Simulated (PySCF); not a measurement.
Ga(F)(OMe)(NH2) (CH5FGaNO), SMILES C[O][Ga]([F])[NH2].

Geometry: B3LYP-D3(BJ)/def2-SVP. The structure was generated by enumeration; whether it is a known compound was not checked. Other conformers were not sampled.

Two levels are set side by side: PBE/def2-TZVP (PySCF) and HF/def2-TZVP (PySCF). Same geometry, gas phase. Differences are taken from unrounded values.

```
quantity                         HF
---------------------------  ------
orbital gap (eV)              13.75
highest occupied level (eV)  -11.43
lowest empty level (eV)        2.33
dipole moment (D)              3.82
mean polarisability (bohr³)    41.6
```

Task: What does PBE give, and how far is it from HF? (An estimate is asked for; the answer gives what the named calculation found.)

Result: 
```tsv
quantity	PBE	PBE minus HF
orbital gap (eV)	4.55	-9.20
highest occupied level (eV)	-6.28	5.15
lowest empty level (eV)	-1.73	-4.05
dipole moment (D)	3.54	-0.27
mean polarisability (bohr³)	50.7	9.1
```

Without exact exchange PBE keeps part of each electron's self-repulsion, which lifts occupied levels and narrows the gap. Loosely held outer electrons make PBE densities more polarisable. Differences between two approximate levels are no errors against the true value.

Rough cost on one machine, each run with all the roots and properties that it gave: HF against PBE about 1/3.
